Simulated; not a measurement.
Energy profile

The step: AlHF₂ ([F][AlH][F]) + CH₄O ([CH3][OH]) → CH₃AlF₂O ([CH3][O][Al]([F])[F]) + H₂; bonds formed: H2–H5; dative contacts that become bonds: Al1–O6; bonds broken: Al1–H2, H5–O6 (atoms numbered as in the saddle structure below).

```
10
angstrom
Al -1.4358 0.2027 -0.2019
H -1.4095 -1.3025 0.6904
F -1.3949 -0.0595 -1.8253
F -2.5139 1.2696 0.4207
H -0.4555 -0.8868 0.7963
O 0.1927 0.1572 0.5549
C 1.4977 0.1492 -0.0043
H 1.7662 1.1664 -0.2934
H 2.2048 -0.2011 0.7486
H 1.5484 -0.4952 -0.8860
```

Electronic energies by CCSD(T) at an estimated basis limit (MP2 extrapolated from triple and quadruple zeta, plus CCSD(T) − MP2 in triple zeta), on PBE0-D4/def2-TZVP structures; CH$_{5}$AlF$_{2}$O, closed shell; no counterpoise correction. Basis: def2-TZVPP and def2-QZVPP; cores frozen in the correlated methods. Extrapolation: Hartree–Fock as exp(−7.88 √X), correlation as X^−2.97.

(1) Give the profile in kJ/mol, counted from the separated reactants. (An estimate is asked for; the value comes from the calculation.)

T1 diagnostic: at most 0.013.

Answers

(1) The calculation gives:
```
                                                                                                                                      point  kJ/mol
separated: AlHF$_{2}$ (linked as [F][AlH][F]; Al1, H2, F3, F4; singlet) + CH$_{4}$O (linked as [CH3][OH]; H5, O6, C7, H8, H9, H10; singlet)     0.0
                                                                                                                            start structure  -124.6
                                                                                                                                     saddle   -26.7
                                                                                                                              end structure  -119.7
      separated: CH$_{3}$AlF$_{2}$O (linked as [CH3][O][Al]([F])[F]; Al1, F3, F4, O6, C7, H8, H9, H10; singlet) + H$_{2}$ (H2, H5; singlet)  -105.4
```
The saddle lies below the separated reactants: the barrier is submerged.

The step is the kind of ligand exchange by which a precursor binds to a hydroxyl group, or is hydrolysed, in atomic layer deposition of oxides.

For scale, one of the runs: CCSD(T)/def2-TZVPP, 236 basis functions, launched by `dft run in.yaml --threads 4 --pin off --events-out ev --progress --plain --max-ram 9574MiB`. Hardware: 4 CPU threads of an Arm Neoverse N1, shared host. Wall time 3.5 min; peak host memory 4.6 GiB.
